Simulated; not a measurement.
```yaml
crystal:
  periodic: [false, false, false]
  atoms:
    - {symbol: C, position_ang: [-2.583385, 2.052131, 1.207929]}
    - {symbol: C, position_ang: [-1.274352, 1.263059, 1.231725]}
    - {symbol: C, position_ang: [-1.117453, 0.306493, 0.052148]}
    - {symbol: C, position_ang: [0.181507, -0.505316, 0.054284]}
    - {symbol: C, position_ang: [1.459199, 0.325206, -0.069319]}
    - {symbol: C, position_ang: [1.561843, 1.144210, -1.351524]}
    - {symbol: O, position_ang: [2.545432, -0.641447, -0.024805]}
    - {symbol: C, position_ang: [3.735805, -0.203429, 0.464612]}
    - {symbol: C, position_ang: [4.759447, -1.315107, 0.432397]}
    - {symbol: O, position_ang: [3.930484, 0.927932, 0.867612]}
    - {symbol: O, position_ang: [-2.234292, -0.621686, 0.117234]}
    - {symbol: C, position_ang: [-2.679934, -1.131995, -1.062634]}
    - {symbol: C, position_ang: [-3.843590, -2.066585, -0.825742]}
    - {symbol: O, position_ang: [-2.197012, -0.859993, -2.145399]}
    - {symbol: H, position_ang: [-2.660049, 2.734466, 2.077595]}
    - {symbol: H, position_ang: [-2.665516, 2.667882, 0.288023]}
    - {symbol: H, position_ang: [-3.454886, 1.368380, 1.232878]}
    - {symbol: H, position_ang: [-0.410340, 1.960806, 1.224954]}
    - {symbol: H, position_ang: [-1.191594, 0.677393, 2.173547]}
    - {symbol: H, position_ang: [-1.207481, 0.855678, -0.909579]}
    - {symbol: H, position_ang: [0.231587, -1.102332, 0.989166]}
    - {symbol: H, position_ang: [0.147740, -1.219327, -0.794391]}
    - {symbol: H, position_ang: [1.587768, 0.999381, 0.803811]}
    - {symbol: H, position_ang: [2.537414, 1.665474, -1.392163]}
    - {symbol: H, position_ang: [1.454250, 0.495284, -2.243980]}
    - {symbol: H, position_ang: [0.768519, 1.917364, -1.390530]}
    - {symbol: H, position_ang: [4.907939, -1.662093, -0.609643]}
    - {symbol: H, position_ang: [4.394778, -2.185796, 1.012808]}
    - {symbol: H, position_ang: [5.714629, -0.952607, 0.849520]}
    - {symbol: H, position_ang: [-4.666561, -1.528206, -0.314695]}
    - {symbol: H, position_ang: [-3.534911, -2.893919, -0.156203]}
    - {symbol: H, position_ang: [-4.196972, -2.471314, -1.789616]}
basis:
  gaussian: {orbitals: def2-TZVP}
magnetization: {spin_polarized: true, initial_magnetization: 2}
hamiltonian: {xc: pbe0, dispersion: d4}
scf: {omitted_lower_state_checks: [starts]}
output: {orbitals: {seedname: orbitals}}
```

```sh
$ dft run in.yaml --threads 4 --pin off --events-out ev --progress --plain --max-ram 6963MiB
```

Task: Does this run fit into the memory that it is given?

Result: No. It has 542 basis functions, and the program plans for 9 GiB where 7 GiB are given.

The PBE0-D4/def2-TZVP single point behind this (32 atoms in its input) lasted 13 s of wall time on 4 threads of Arm Neoverse V2. The host was shared with other jobs. The program was a development build.
